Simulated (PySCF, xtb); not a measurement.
Al(H)(OH)2(AsH3) (AlAsH₆O₂), SMILES [AsH3].[OH][AlH][OH] (of its parts, which are bonded in the computed structure), neutral, multiplicity 1.

GFN2-xTB run with xtb 6.7.1 at its own geometry gives an orbital gap of 5.39 eV and a dipole moment of 1.90 D.

Coordinates come from a B3LYP-D3(BJ)/def2-SVP optimisation. The structure was generated by enumeration; whether it is a known compound was not checked. Other conformers were not sampled.

Task: What does HF/def2-TZVP (PySCF) give? (The exact figures need the calculation; the answer reports its results.)

Result: gap 13.73 eV (levels -10.82 and 2.92 eV), dipole 2.96 D.
